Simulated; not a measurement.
The first iterations of a band of ClGeH3O2 + H2S (10 atoms, charge 0, multiplicity 1).

Theory: RKS revPBE-D4/def2-SVP.

- movable images: 9
- climbing image: yes
- spring: 5.0 eV/Å²
- optimiser: quadratic models (default)
- start path: through a guess of the saddle point
- force threshold: 0.05 eV/Å
- iteration limit: 60
- end points: relaxed

Initial state:

```xyz
10
Properties=species:S:1:pos:R:3
Ge -0.282 -0.506 -0.043
O -0.816 -0.084 1.589
H -0.454 0.803 1.842
O 1.484 -0.100 -0.171
H 1.687 0.195 -1.080
Cl -1.229 0.713 -1.599
H -0.586 -1.999 -0.282
S 1.233 2.432 2.039
H 1.690 1.558 1.084
H 1.750 1.665 3.040
```

Final state:

```xyz
10
Properties=species:S:1:pos:R:3
Ge -0.034 0.347 0.098
O 0.372 -0.296 2.502
H 0.687 0.532 2.919
O 1.597 -0.446 0.222
H 2.045 -0.370 -0.643
Cl -0.036 0.842 -2.075
H -1.206 -0.626 0.307
S -0.193 2.371 1.060
H 0.039 3.010 -0.122
H 1.203 -0.686 2.149
```

| iteration | highest image above the first end (eV) | largest band force component (eV/Å) |
| --- | --- | --- |
| 1 | 33.488 | 115.576 |
| 2 | 10.838 | 45.114 |
| 3 | 4.609 | 18.127 |
| 4 | 1.499 | 8.815 |
| 5 | 1.138 | 4.501 |
| 6 | 1.141 | 1.944 |
| 7 | 1.098 | 1.428 |
| 8 | 0.920 | 1.842 |
| 9 | 0.951 | 0.686 |
| 10 | 0.898 | 0.514 |
| 11 | 0.913 | 0.481 |

Task: Does the band converge within its limit, and where does its top end?

Result: The run converged. It ended after 34 iterations with the highest image 1.035 eV above the first end. A vibrational analysis at the climbing image gives one clearly imaginary mode, 797i cm⁻¹: a first-order saddle point. The orbitals stay closed-shell, which can raise the energy where a bond breaks towards radicals; this wasn't checked here.

The run took 4 min on 4 threads of Intel(R) Xeon(R) 6975P-C (Granite Rapids) (shared host), peak memory 0.21 GiB.
